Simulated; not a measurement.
The numbers below are computed, except where a source is named.
The mean radii <r> (bohr) of the occupied orbitals of an atom or ion are listed with their occupations. Code: a radial shooting solver on a logarithmic mesh with Libxc functionals. Model: scalar-relativistic Kohn-Sham, LDA (Slater exchange, Perdew-Wang correlation), spin-unpolarised, spherical densities, point nucleus.

orbital  occ.      <r>
1s          2  0.01409
2s          2  0.05921
2p          6  0.05488
3s          2   0.1528
3p          6   0.1566
3d         10   0.1422
4s          2   0.3318
4p          6   0.3567
4d         10   0.3709
4f         14   0.3702
5s          2   0.6966
5p          6   0.7844
5d         10   0.9277
6s          2    1.513
6p          6    1.808

Name the element and its charge.

Answer. Z = 90, thorium, charge +4: Th4+ in [Rn]. The 1s radius gives Z: for a bare nucleus <r> = (2 gamma + 1)/(2Z) with gamma = sqrt(1 - (Z/c)^2), 0.01393 bohr for Z = 90, and screening makes it slightly larger (0.01409 here). The occupations add up to 86, and the charge is Z minus that.

Run time: the calculation behind this took 0.16 s (wall time) on one thread (processor not recorded).
